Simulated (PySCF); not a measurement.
Can point charges reproduce the dipole moment of `C/C(=N\N(C)C)C(C)(C)C`?

Coordinates (PBE0-D3(BJ)/def2-SVP, Å) and charges (e) from the PBE0/pcSseg-1 density (PySCF):

```csv
atom,x,y,z,Mulliken,IAO,Hirshfeld,ESP-fitted
C1,0.104,0.188,1.922,-0.2337,-0.4496,-0.1238,-0.4716
C2,-0.141,-0.041,0.461,+0.1423,+0.1535,+0.0865,+0.3755
N3,0.773,-0.379,-0.369,-0.2852,-0.2393,-0.0970,-0.3966
N4,2.081,-0.493,0.110,-0.4512,-0.1583,-0.0487,+0.0243
C5,2.715,0.794,0.303,-0.1063,-0.2994,-0.0750,-0.3887
C6,2.834,-1.318,-0.809,-0.0686,-0.2911,-0.0799,-0.5967
C7,-1.562,0.090,-0.078,-0.6332,+0.0414,+0.0218,+0.5901
C8,-1.584,-0.054,-1.598,-0.1142,-0.4016,-0.1250,-0.5364
C9,-2.117,1.468,0.309,-0.1687,-0.4058,-0.1159,-0.5251
C10,-2.440,-1.009,0.538,-0.1612,-0.4029,-0.1145,-0.5818
H11,0.297,1.251,2.143,+0.1421,+0.1480,+0.0461,+0.1359
H12,-0.763,-0.111,2.527,+0.1318,+0.1428,+0.0441,+0.1222
H13,0.990,-0.388,2.227,+0.1563,+0.1620,+0.0372,+0.1158
H14,2.727,1.399,-0.628,+0.0902,+0.1102,+0.0255,+0.1432
H15,3.754,0.636,0.628,+0.1164,+0.1445,+0.0459,+0.1568
H16,2.209,1.376,1.085,+0.1195,+0.1379,+0.0384,+0.1359
H17,3.838,-1.495,-0.397,+0.1075,+0.1369,+0.0424,+0.2015
H18,2.933,-0.858,-1.814,+0.0835,+0.1101,+0.0260,+0.1834
H19,2.332,-2.288,-0.925,+0.1199,+0.1524,+0.0411,+0.2067
H20,-1.196,-1.032,-1.910,+0.1193,+0.1455,+0.0328,+0.1154
H21,-0.955,0.709,-2.078,+0.1089,+0.1403,+0.0314,+0.1147
H22,-2.616,0.054,-1.968,+0.1050,+0.1229,+0.0334,+0.1241
H23,-1.492,2.275,-0.106,+0.1135,+0.1347,+0.0371,+0.1108
H24,-2.169,1.603,1.400,+0.1104,+0.1289,+0.0357,+0.1096
H25,-3.136,1.592,-0.090,+0.1150,+0.1353,+0.0401,+0.1290
H26,-3.467,-0.935,0.147,+0.1142,+0.1348,+0.0401,+0.1409
H27,-2.051,-2.007,0.285,+0.1187,+0.1391,+0.0390,+0.1318
H28,-2.501,-0.933,1.634,+0.1078,+0.1265,+0.0353,+0.1294
```

What dipole does each set of charges give (1 e·Å = 4.803 D), and what does the density give?

The full density gives (0.11, 0.75, 1.07) D, 1.32 D in size; dipole vectors point from the negative to the positive end.

```json
{"scheme": "Mulliken", "μx": "0.07", "μy": "1.17", "μz": "1.50", "size (D)": "1.91", "share of the full size (%)": "145", "angle to the full dipole (°)": "4"}
{"scheme": "IAO", "μx": "0.17", "μy": "0.55", "μz": "0.68", "size (D)": "0.90", "share of the full size (%)": "68", "angle to the full dipole (°)": "7"}
{"scheme": "Hirshfeld", "μx": "0.06", "μy": "0.27", "μz": "0.69", "size (D)": "0.75", "share of the full size (%)": "57", "angle to the full dipole (°)": "13"}
{"scheme": "ESP-fitted", "μx": "0.13", "μy": "0.78", "μz": "1.07", "size (D)": "1.33", "share of the full size (%)": "101", "angle to the full dipole (°)": "1"}
```

Which set comes closest?

Length of the difference vector: ESP-fitted 0.03 D, IAO 0.44 D, Mulliken 0.60 D, Hirshfeld 0.62 D. Closest: ESP-fitted. 

What is left for the Hirshfeld atoms' own dipoles?

The shares of the density sum to the whole, so what Σ q r misses lies in dipoles about the nuclei. The atomic dipoles sum to (0.11, 0.75, 1.07) − (0.06, 0.27, 0.69) = (0.05, 0.48, 0.38) D, 0.62 D in size.

With the origin at the mean of the coordinates, (-0.022, 0.003, 0.105) Å, which are the largest single terms, by size, of the Hirshfeld dipole along the direction of the full one?

C1 -0.95, C8 +0.93, H11 +0.53, C6 +0.48, C9 -0.46 D; all 28 atoms together +0.73 D. The single terms depend on the origin, their sum doesn't.

Give the size of the full dipole in other units.

1.32 D = 0.518 au = 0.274 e·Å = 4.39 × 10⁻³⁰ C·m.

The structure is a single PBE0-D3(BJ)/def2-SVP conformer in the gas phase; no vibrational or solvent corrections.

Conformer computed: `[CH3:1]/[C:2](=[N:3]\[N:4]([CH3:5])[CH3:6])[C:7]([CH3:8])([CH3:9])[CH3:10]`: C2–N3–N4–C5 -77°, C1–C2–C7–C8 175°.

Run time: the PBE0/pcSseg-1 NMR shielding run behind this (28 atoms in its input) took 68 s of wall time on one thread of Arm Neoverse V1, with a peak memory of 1.3 GiB. The host was shared, so the time is rough.
